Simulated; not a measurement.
The numbers below are computed, except where a source is named.
The radium ion Ra2+, 86 electrons, occupied as [Rn]. Level of theory: scalar-relativistic Kohn-Sham, PBE, spin-polarised, spherical densities, finite nucleus; Fermi nuclear charge, rms radius 5.7211 fm; hard spherical wall at 4 bohr (a radial shooting solver on a logarithmic mesh with Libxc functionals). Some entries of the table are withheld. Estimate them.

| orbital | occ. | eigenvalue (hartree) | <r^2> (bohr^2) |
|---|---|---|---|
| 1s | 2 | -3826.693 | (1) |
| 2s | 2 | -703.6346 | 0.004453 |
| 2p | 6 | -593.2621 | 0.003896 |
| 3s | 2 | -174.8162 | 0.02853 |
| 3p | 6 | -143.7904 | (2) |
| 3d | 10 | -114.9337 | 0.02502 |
| 4s | 2 | (3) | 0.1334 |
| 4p | 6 | -32.99802 | 0.1543 |
| 4d | 10 | (4) | 0.1700 |
| 4f | 14 | -10.37063 | 0.1772 |
| 5s | 2 | -9.25735 | (5) |
| 5p | 6 | -6.22562 | 0.7657 |
| 5d | 10 | -2.90522 | 1.133 |
| 6s | 2 | -1.65849 | 3.073 |
| 6p | 6 | -0.96499 | 4.222 |
| 6d | 0 | -0.19054 | 5.837 |
| 5f | 0 | (6) | 3.484 |
| 7s | 0 | 0.07796 | 6.886 |

Answer. 
(1) 1s <r^2> (bohr^2): 0.0002963
(2) 3p <r^2> (bohr^2): 0.03012
(3) 4s eigenvalue (hartree): -43.15505
(4) 4d eigenvalue (hartree): -22.12358
(5) 5s <r^2> (bohr^2): 0.5988
(6) 5f eigenvalue (hartree): -0.17582

The calculation behind this took 0.27 s of wall time on one thread of Arm Neoverse V2. The host was shared with other jobs.
